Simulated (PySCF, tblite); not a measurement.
Isomers of C6H8FP, one GFN2-xTB conformer each. Single-point energies are computed at PBE0/pcSseg-1 (PySCF, gas phase, no added dispersion term), electronic only.

Task: Rank them by PBE0/pcSseg-1 energy, lowest first (kJ/mol).
A. `[F:1]/[CH:2]=[P:3]/[C:4]1=[CH:5][CH2:6][CH2:7][CH2:8]1` with C2–P3–C4–C5 171°, C4–C5–C6–C7 -13°, C5–C6–C7–C8 19°, C6–C7–C8–C4 -19°, P3–C4–C8–C7 -169°
B. `[CH2:1]=[CH:2][C:3]1=[C:4]([F:5])[CH2:6][PH:7][CH2:8]1` with C1–C2–C3–C4 -176°, C3–C4–C6–P7 16°, C4–C6–P7–C8 -20°, C6–P7–C8–C3 20°, C2–C3–C8–P7 166°
C. `p1(C)cc(C)c(F)c1`
D. `[CH2:1]=[CH:2][C:3]1=[C:4]([F:5])[CH2:6][CH2:7][PH:8]1` with C1–C2–C3–C4 -178°, C3–C4–C6–C7 18°, C4–C6–C7–P8 -25°, C6–C7–P8–C3 21°, C2–C3–P8–C7 168°

Result: C (0.0), B (33.4), D (37.8), A (79.9).

Neighbours about 10 kJ/mol apart or less (C=CC1=C(F)CPC1 and C=CC1=C(F)CCP1) can change places with a better method, another conformer or zero-point energy. GFN2-xTB itself gives, in the same order: 0.0, 25.7, 27.2, 55.3. Both levels put the same isomer lowest; measured from each level's own lowest isomer, the values differ by up to 24.6 kJ/mol (F/C=P/C1=CCCC1: 55.3 against 79.9).

Task: Which frontier levels, dipoles and rotational constants go with these structures?

Result: 
| SMILES | HOMO (eV, PBE0/pcSseg-1) | LUMO (eV) | dipole (D) | A, B, C (MHz) |
| --- | --- | --- | --- | --- |
| Cc1cp(C)cc1F | -6.71 | -1.18 | 1.67 | 3010, 1318, 1033 |
| C=CC1=C(F)CPC1 | -6.53 | -0.80 | 0.56 | 2413, 1433, 923.9 |
| C=CC1=C(F)CCP1 | -6.45 | -0.79 | 1.56 | 2165, 1716, 983.0 |
| F/C=P/C1=CCCC1 | -6.60 | -1.59 | 3.06 | 4780, 877.6, 755.4 |

Task: What happens when harmonic zero-point energies from GFN2-xTB frequencies are added?

Result: 
| SMILES | ZPE (kJ/mol) | electronic (kJ/mol) | with ZPE (kJ/mol) |
| --- | --- | --- | --- |
| Cc1cp(C)cc1F | 316.4 | 0.0 | 0.0 |
| C=CC1=C(F)CPC1 | 314.1 | 33.4 | 31.1 |
| C=CC1=C(F)CCP1 | 314.6 | 37.8 | 36.1 |
| F/C=P/C1=CCCC1 | 324.1 | 79.9 | 87.6 |

The zero-point energies span 10.0 kJ/mol. The order is unchanged.

Task: As an exercise, what shares would exp(−E/RT) give at 1000 K from these electronic energies alone (no entropy, no degeneracies)?

Result: RT = 8.314 kJ/mol: Cc1cp(C)cc1F 97.2 %, C=CC1=C(F)CPC1 1.8 %, C=CC1=C(F)CCP1 1.0 %, F/C=P/C1=CCCC1 under 0.1 %.

Wall-clock times with 16 atoms in the input: PBE0/pcSseg-1 NMR shielding in PySCF (4 runs), 22 to 54 s each. They ran on one thread of various Arm Neoverse and Intel Xeon processors. Each time covers all that its run computed. The hosts were shared, so the times are rough.
